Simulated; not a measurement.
`[F][Sn][SH]` + CH₃SH → `C[S][Sn][F]` + H₂S at 700 K and 1 bar (ligand exchange at the Sn–S bond).

Isolated molecules relaxed with PBE0-D4/def2-TZVP; ΔE leaves out vibrations. CBS: MP2 limit from def2 TZ/QZ plus the TZ coupled-cluster correction, frozen cores. This one scheme is used for every species. def2 core potentials past Kr. For Sn outer-core shells are correlated without core-valence functions, which leaves a few kJ/mol of doubt a bond. Each species was taken in one conformer, which may not be the lowest.

```
      species  CCSD(T)/CBS energy (Eh)  H − E (kJ/mol)  S (J/(mol·K))
`[F][Sn][SH]`               -712.27458            70.5          366.4
        CH₃SH               -438.22835           160.2          309.0
`C[S][Sn][F]`               -751.53065           166.4          428.8
          H₂S               -398.97279            64.8          236.9
```

H − E and S are ideal-gas, rigid-rotor, harmonic terms from PBE0-D4/def2-TZVP, for one conformer and one mirror image of each species. 1 Eh = 2625.50 kJ/mol, R = 8.31446 J/(mol·K).

**Question.** By hand: ΔE, ΔH, ΔS and ΔG.

**Answer.** ΔE = (-751.53065) + (-398.97279) − (-712.27458) − (-438.22835) = -0.00051 Eh = -1.3 kJ/mol. Δ(H − E) = 166.4 + 64.8 − 70.5 − 160.2 = 0.5, so ΔH = -0.8 kJ/mol. ΔS = 428.8 + 236.9 − 366.4 − 309.0 = -9.7 J/(mol·K). ΔG = -0.8 − 700 × (-9.7)/1000 = 6.0 kJ/mol.

**Question.** By hand: the equilibrium constant, and the temperature at which ΔG would vanish if ΔH and ΔS stayed fixed.

**Answer.** log₁₀ K = −ΔG/(RT ln 10) = -0.4. ΔG = 0 at ΔH/ΔS = 82 K, though so small a ΔH makes that figure unsure.

TΔS isn't small against ΔH here. A doubt of 5 kJ/mol in ΔE shifts log₁₀ K by 0.4 here. Other conformers and mirror images would add mixing entropy, several J/(mol·K) or more a flexible species. These are equilibria of isolated gas molecules and say nothing of rates. Largest T1 diagnostic: 0.016 (customary marks: 0.02 for closed shells, 0.045 for open ones).

Wall-clock times of runs on species here (3 to 7 atoms): PBE0-D4/def2-TZVP relaxation (4 runs), 0.6 to 37 s each; PBE0-D4/def2-TZVP vibrational analysis (4 runs), 2.9 s to 2.3 min each. They ran on 2 to 4 threads of AMD EPYC 9R45 or Intel Xeon 6975P-C (where recorded). Some hosts were shared with other jobs. The program was a development build.
